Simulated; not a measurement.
Steps of a relaxation of `C[SiH]1C[SiH2]C1` with RKS PBE-D4/def2-SVP.

```sh
$ dft run in.yaml --threads 4 --pin off --events-out ev --progress --plain --max-ram 10444MiB
```

```yaml
crystal:
  periodic: [false, false, false]
  atoms:
    - {symbol: C, position_ang: [-0.750500, 1.875400, 0.696800]}
    - {symbol: Si, position_ang: [-0.466300, 0.121900, 0.662100]}
    - {symbol: C, position_ang: [1.341300, -0.244100, 0.370400]}
    - {symbol: Si, position_ang: [0.848000, -1.636000, -0.759700]}
    - {symbol: C, position_ang: [-0.814700, -0.645800, -1.051600]}
    - {symbol: H, position_ang: [-0.409700, 2.405500, 1.592600]}
    - {symbol: H, position_ang: [-0.311700, 2.432200, -0.163500]}
    - {symbol: H, position_ang: [-1.834600, 2.144200, 0.639800]}
    - {symbol: H, position_ang: [-1.053500, -0.616500, 1.834300]}
    - {symbol: H, position_ang: [1.930000, -0.570500, 1.289500]}
    - {symbol: H, position_ang: [1.905200, 0.543000, -0.122000]}
    - {symbol: H, position_ang: [1.614400, -1.798700, -1.963500]}
    - {symbol: H, position_ang: [0.485200, -2.894600, -0.048300]}
    - {symbol: H, position_ang: [-0.771600, 0.077000, -1.848300]}
    - {symbol: H, position_ang: [-1.733400, -1.243700, -1.099400]}
basis:
  gaussian: {orbitals: def2-SVP}
hamiltonian: {xc: pbe, dispersion: d4}
relax: {f_tol: 0.03, max_steps: 200}
```

Positions (Å) and forces (eV/Å) along the path, 5 of 5 steps:

```xyz
15
step=1 energy=-19009.2793 eV
C    -0.750    1.875    0.697   -1.318    2.863   -0.133
Si   -0.466    0.122    0.662    0.223   -1.056   -0.850
C     1.341   -0.244    0.370    1.583   -1.314    2.486
Si    0.848   -1.636   -0.760   -1.674    0.837   -0.148
C    -0.815   -0.646   -1.052   -0.128   -1.596    1.328
H    -0.410    2.405    1.593    0.328    0.074    0.504
H    -0.312    2.432   -0.164    0.152   -0.369    0.033
H    -1.835    2.144    0.640    0.053   -0.210    0.019
H    -1.054   -0.617    1.834   -0.007   -0.057   -0.045
H     1.930   -0.571    1.290   -0.218    0.382   -0.678
H     1.905    0.543   -0.122    0.221    0.615   -0.398
H     1.614   -1.799   -1.964    0.867   -0.482   -1.042
H     0.485   -2.895   -0.048    0.197   -0.274    0.094
H    -0.772    0.077   -1.848    0.067    0.746   -0.794
H    -1.733   -1.244   -1.099   -0.348   -0.160   -0.376
15
step=2 energy=-19009.7351 eV
C    -0.794    1.984    0.707   -0.507    1.402   -0.133
Si   -0.425    0.195    0.590   -0.152   -0.981    0.252
C     1.411   -0.314    0.452    0.198   -0.072    0.272
Si    0.824   -1.594   -0.820   -0.614   -0.256    0.163
C    -0.897   -0.711   -1.047    0.796   -0.099    0.477
H    -0.422    2.476    1.628    0.136   -0.158    0.092
H    -0.350    2.540   -0.147    0.044   -0.050   -0.009
H    -1.888    2.206    0.673    0.144   -0.204   -0.023
H    -1.029   -0.553    1.749   -0.078    0.005    0.075
H     1.965   -0.674    1.357   -0.315    0.094   -0.323
H     2.017    0.484   -0.011    0.121    0.205   -0.158
H     1.673   -1.845   -2.014    0.187   -0.006   -0.332
H     0.583   -2.901   -0.111    0.046   -0.077   -0.063
H    -0.888   -0.004   -1.890   -0.030    0.166   -0.315
H    -1.804   -1.341   -1.088    0.024    0.030    0.026
15
step=3 energy=-19009.8183 eV
C    -0.812    2.021    0.711   -0.139    0.530   -0.026
Si   -0.437    0.193    0.618    0.034   -0.381   -0.016
C     1.403   -0.321    0.443    0.098    0.064    0.064
Si    0.818   -1.629   -0.818   -0.159   -0.047    0.048
C    -0.860   -0.712   -1.026    0.191   -0.044    0.067
H    -0.424    2.492    1.640    0.023   -0.111   -0.013
H    -0.357    2.564   -0.145    0.010   -0.056    0.011
H    -1.906    2.223    0.677    0.055   -0.091   -0.001
H    -1.060   -0.542    1.779   -0.016    0.040    0.005
H     1.953   -0.667    1.339   -0.014    0.011    0.000
H     2.000    0.483   -0.040   -0.020   -0.013   -0.025
H     1.668   -1.859   -2.043   -0.014    0.046   -0.024
H     0.605   -2.960   -0.136    0.020    0.026   -0.045
H    -0.836   -0.009   -1.887   -0.030   -0.023   -0.011
H    -1.777   -1.329   -1.081   -0.037    0.048   -0.034
15
step=4 energy=-19009.8231 eV
C    -0.808    2.035    0.693   -0.018   -0.019    0.030
Si   -0.434    0.185    0.616   -0.063    0.113    0.067
C     1.403   -0.332    0.458    0.017    0.009    0.025
Si    0.807   -1.644   -0.798    0.175    0.118   -0.301
C    -0.859   -0.728   -1.012   -0.027    0.001   -0.006
H    -0.412    2.475    1.633   -0.019   -0.001   -0.035
H    -0.348    2.573   -0.162   -0.005   -0.025    0.016
H    -1.904    2.212    0.665    0.038    0.010    0.003
H    -1.069   -0.526    1.784   -0.020    0.016    0.028
H     1.953   -0.662    1.359   -0.006   -0.003    0.018
H     1.998    0.462   -0.044   -0.006   -0.021   -0.016
H     1.649   -1.763   -2.060   -0.110   -0.097    0.193
H     0.618   -2.985   -0.148    0.038   -0.080   -0.036
H    -0.824   -0.033   -1.879    0.021   -0.016    0.002
H    -1.791   -1.319   -1.076   -0.014   -0.004    0.013
15
step=5 energy=-19009.8301 eV
C    -0.811    2.037    0.697    0.008    0.001   -0.008
Si   -0.439    0.188    0.623   -0.013    0.008    0.017
C     1.401   -0.330    0.459    0.008    0.010   -0.004
Si    0.814   -1.636   -0.812    0.010   -0.023   -0.006
C    -0.859   -0.726   -1.010   -0.006    0.006   -0.011
H    -0.415    2.482    1.633   -0.004   -0.001   -0.005
H    -0.347    2.566   -0.161   -0.003   -0.004    0.005
H    -1.905    2.221    0.665    0.006    0.000    0.001
H    -1.078   -0.515    1.796    0.003    0.010   -0.007
H     1.950   -0.666    1.360    0.002   -0.001   -0.009
H     1.996    0.465   -0.041   -0.006    0.000    0.014
H     1.652   -1.796   -2.058   -0.010    0.006    0.015
H     0.636   -2.988   -0.174    0.008   -0.017   -0.008
H    -0.827   -0.030   -1.877   -0.010    0.001    0.012
H    -1.789   -1.322   -1.072    0.008    0.002   -0.006
```

Run time 8 s (4 threads of an AMD EPYC 7B13 on a shared host); peak host memory 0.19 GiB.
